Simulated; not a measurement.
Consider the ligand exchange at the Si–C bond: `BC[SiH2]O` + `O[SiH](O)O` → `O[SiH2]O[SiH](O)O` + `BC`.

Program: an electronic-structure code. Geometries: PBE0-D4/def2-TZVP. ΔE: electronic, gas phase. CCSD(T)/CBS adds triple-zeta CCSD(T) − MP2 to the extrapolated MP2 energy (def2 sets, frozen cores). This one scheme is used for every species. DFT in def2-TZVPP. Each species was taken in one conformer, which may not be the lowest.

```
             level  ΔE (eV)
           PBE0-D4    -1.10
     HF/def2-TZVPP    -1.38
    MP2/def2-QZVPP    -1.19
SCS-MP2/def2-QZVPP    -1.23
```

Problem. What does CCSD(T)/CBS give? (Best estimate.)

Solution. Computed: -1.19 eV. The listed levels differ from it by 0.09, -0.19, 0.00, -0.04 eV.

Largest T1 diagnostic among the species: 0.012.

From PBE to PBE0 (25 % exact exchange), in def2-TZVPP and without D4, ΔE moves by −0.06 eV. The D4 term adds −0.04 eV with B3LYP and −0.02 eV with PBE0; it sums over pairs of atoms, weighted by their polarisabilities, and B3LYP, whose exchange is more repulsive, gets the larger term.

B3LYP here is the variant with VWN-RPA as its local correlation; programs differ in this.

CCSD(T)/CBS has its own doubt, a few kJ/mol and more with outer-core shells, so smaller differences from it don't rank the levels.

Wall-clock times of runs on species here (7 to 12 atoms): PBE0-D4/def2-TZVPP single point (4 runs), 1.3 to 16 s each on 2 threads, plus one NVIDIA H100 GPU for one of the runs; PBE0-D4/def2-TZVP vibrational analysis (3 runs), 38 s to 2.2 min each on 2 threads. They ran on AMD EPYC 7B13 or AMD EPYC 7R13 (where recorded). Some hosts and some GPUs were shared, and the program was a development build.
